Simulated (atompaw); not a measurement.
**copper: variants of one PAW (atompaw) potential**

Base potential:

- Element: Cu
- Generator: atompaw 4.2.0.5
- Type: PAW
- Functional: PBE
- Relativity: scalar-relativistic
- Frozen core: [Ne]
- Valence charge: 19
- Reference configuration: 3s2 3p6 3d10 4s1 4p0
- Partial waves: 3s (bound): rc 1.20 bohr; 4s (bound): rc 1.60 bohr; 3p (bound): rc 1.00 bohr; 4p (bound, empty): rc 1.60 bohr; 3d (bound): rc 1.35 bohr; 3d channel at 1.1 Ry: rc 1.60 bohr; 4f channel at 0.4 Ry: rc 1.60 bohr
- Local potential: troulliermartins scheme with l = 4 at 0 Ry, radius 1.55 bohr
- Core correction: smooth core density matched at 1.40 bohr
- Augmentation charge: besselshape compensation charge, radius 1.40 bohr; PAW radius 1.60 bohr; waves and projectors: custom rrkj gramschmidtortho

All-electron outer shells of the reference configuration (PBE, scalar-relativistic, ld1.x):

| shell | level (eV) | outermost node (bohr) | outermost maximum (bohr) |
| --- | --- | --- | --- |
| 2s | -1062.47 | 0.07 | 0.20 |
| 2p | -916.98 | – | 0.16 |
| 3s | -114.70 | 0.29 | 0.61 |
| 3p | -72.14 | 0.26 | 0.62 |
| 3d | -5.04 | – | 0.60 |
| 4s | -4.61 | 0.89 | 2.27 |
| 4p | -0.70 | 0.97 | 3.65 |

Cutoffs, loose and tight: the cutoffs (Ry, on a coarse ladder) from which the occupation-weighted sum of valence levels, in a spherical-Bessel basis at the reference potential, stays within 10 and 1 mRy of its value at 400 Ry. They see the waves, projectors and local potential, not the compensation charge or the core. A dash means not determined.

Cutoffs are not given where the Bessel-basis levels miss the radial ones by over 6 mRy, ghosts where they miss by over 20 mRy; a channel whose overlap is not positive is not tested.

| change | outcome | cutoff, loose | cutoff, tight | bound ghosts |
| --- | --- | --- | --- | --- |
| base | generated | 90 Ry | 160 Ry | none |
| wave 3d channel at 1.1 Ry: rc 1.60 bohr becomes 3d channel at -0.05 Ry: rc 1.60 bohr | generated | 90 Ry | 160 Ry | none |
| all radii scaled by about 0.83 (s 1.00, p 0.84, d 1.12, f 1.32 bohr); local potential troulliermartins scheme with l = 4 at 0 Ry, radius 1.28 bohr; augmentation besselshape compensation charge, radius 1.16 bohr; PAW radius 1.32 bohr; waves and projectors: custom rrkj gramschmidtortho; core correction smooth core density matched at 1.16 bohr | failed: atompaw: The overlap operator has at least one negative eigenvalue! | – | – | – |
| augmentation besselshape compensation charge, radius 0.92 bohr; PAW radius 1.60 bohr; waves and projectors: custom rrkj gramschmidtortho | generated | 90 Ry | 160 Ry | none |
| local potential troulliermartins scheme with l = 4 at 0 Ry, radius 0.68 bohr | failed: atompaw: The overlap operator has at least one negative eigenvalue! | – | – | – |
| core correction smooth core density matched at 1.14 bohr | generated | 90 Ry | 160 Ry | none |

What comes out with this change to the base: augmentation besselshape compensation charge, radius 1.40 bohr; PAW radius 1.60 bohr; waves and projectors: modrrkj vanderbiltortho?

outcome: generated; cutoff, loose: 100 Ry; cutoff, tight: 180 Ry; bound ghosts: none.

What comes out with this change to the base: augmentation besselshape compensation charge, radius 1.40 bohr; PAW radius 1.60 bohr; waves and projectors: custom polynom2 7 10 vanderbiltortho?

outcome: generated; bound ghosts: not determined.

Cost: 8 timed runs behind this (2 unconverged or failed) lasted 4.5 to 5 s of wall time each (median 5 s), on one thread (processor not recorded).
